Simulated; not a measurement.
Family: H-ended zinc-blende InN [110] rods of face-fused cages. Isolated molecules, 0 K electronic values unless said otherwise. Each species was relaxed from one start; no search for lower structures was made at this level. In the def2 sets, heavy atoms carry core potentials. All members: neutral, multiplicity 1. The rods are polar: the dipole grows from 12 D (2 cages) to 59 D (10 cages), so the gap trend need not reflect quantum confinement alone. Level: PBE-D3(BJ)/def2-SVP.

```
species                     n (atoms other than H)     1/n  HOMO–LUMO gap (eV)
--------------------------  ----------------------  ------  ------------------
In23N23H52 rod of 10 cages                      46  0.0217                0.62
In19N19H44 rod of 8 cages                       38  0.0263                1.04
In15N15H36 rod of 6 cages                       30  0.0333                1.57
In11N11H28 rod of 4 cages                       22  0.0455            withheld
In7N7H20 rod of 2 cages                         14  0.0714                3.48
```

Task: Fit HOMO–LUMO gap = a + b·x to the 4 complete rows by least squares, with x = 1/n. Give a, b and the rms residual, and predict the withheld value.

Result: Means of the 4 rows: x̄ = 0.038175, ȳ = 1.6775 eV. Σ(x − x̄)² = 0.0015401 and Σ(x − x̄)(y − ȳ) = 0.085405, so b = 55.454 and a = ȳ − b·x̄ = -0.439 eV. The rms residual is 0.111 eV. At x = 0.0455 the line gives 2.08 eV. The run for In11N11H28 rod of 4 cages gave 2.28 eV, so the line is off by 0.20 eV, within twice the rms residual. The line only interpolates between these lengths: a gap cannot be negative, so a is not the gap of an infinite rod.

Codes: unnamed code.
